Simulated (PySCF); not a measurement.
## Static response to an electric field

Species: C3H10FPSi2.
Structure used (GFN2-xTB), in Å, numbered top down from 1:
```xyz
17
C3H10FPSi2 angstrom
C     -1.528    1.350   -0.648
C     -1.323    0.314    0.155
C     -1.822    0.307    1.569
Si    -0.323   -1.200   -0.390
F     -0.945   -2.458    0.427
Si     1.899   -1.075    0.255
P      2.841    0.675   -0.787
H     -1.166    1.366   -1.663
H     -2.074    2.225   -0.328
H     -2.460   -0.560    1.733
H     -0.986    0.230    2.263
H     -2.386    1.210    1.795
H     -0.634   -1.548   -1.774
H      2.096   -0.973    1.714
H      2.711   -2.228   -0.157
H      2.157    1.635   -0.064
H      3.936    0.741    0.051
```

Level: B3LYP/def2-SVPD (PySCF), static field, nuclei fixed, core orbitals frozen in the response. The polarisability tensor in these axes (au):

```
x   128.29  -2.77  -4.06
y    -2.77 119.95  -9.25
z    -4.06  -9.25 108.43
```

Diagonalise the tensor; give its mean and Δα, where Δα² is half the sum of the squared differences of the eigenvalues.

Principal values 102.37, 125.04 and 129.26 au; mean 118.89 au = 17.62 Å³ = 19.60 × 10⁻⁴⁰ C²·m²/J; Δα = 25.05 au (21 % of the mean).

What is the dipole moment, and where does it point?

(0.07, 1.55, 0.40) D, 1.60 D in size, pointing from the negative to the positive side. Measured along this direction, the outermost atoms are F5 at the negative end and H9 at the positive end.

Along which axes do the principal values lie, and how far do the nuclei extend along each?

Largest value along (0.98, -0.18, -0.11), where the nuclei span 6.45 Å; middle along (0.10, 0.86, -0.50), 4.31 Å; least along (0.19, 0.48, 0.86), 4.25 Å. 

Find the Langevin capture rate constant for H3O+ (19.018 u) meeting this molecule (152.004 u), k = 2.342 × 10⁻⁹ cm³/s × √(α in Å³ / reduced mass in u).

The reduced mass is 16.90 u, so k = 2.39 × 10⁻⁹ cm³/s. The formula leaves out the permanent dipole, which adds to the capture rate.

What molar refraction does this α imply?

Lorentz–Lorenz: R = (4π/3)N_A α = 2.5225 cm³/(mol·Å³) × 17.62 Å³ = 44.4 cm³/mol, in the limit of long wavelengths.

In TDDFT the mean static polarisability is Σ f/ω² over all singlet excitations (ω in hartree). How much of it do the 8 lowest give? Their energies (eV) and oscillator strengths: 5.40, 0.0183; 5.65, 0.0581; 5.78, 0.0030; 6.02, 0.0704; 6.29, 0.0235; 6.42, 0.0120; 6.47, 0.0025; 6.54, 0.0291.

They add up to 4.52 au, 3.8 % of the 118.89 au; the largest single term is 1.44 au, from the state at 6.02 eV. Terms in order: 0.46, 1.35, 0.07, 1.44, 0.44, 0.22, 0.04, 0.50 au. Higher excitations give the rest. The strengths listed sum to 0.217.

What depolarisation ratio follows for Rayleigh scattering of linearly polarised light, taking the static tensor?

ρ = 3Δα²/(45ᾱ² + 4Δα²) = 1882.2/(636094 + 2509.6) = 0.00295.

The structure is a single GFN2-xTB conformer in the gas phase; no vibrational or solvent corrections.

Run time: the TDDFT B3LYP/def2-SVPD run behind this (17 atoms in its input) took 44 s on one thread of Intel Xeon Platinum 8488C, with a peak memory of 0.9 GiB. The host was shared, so the time is rough.
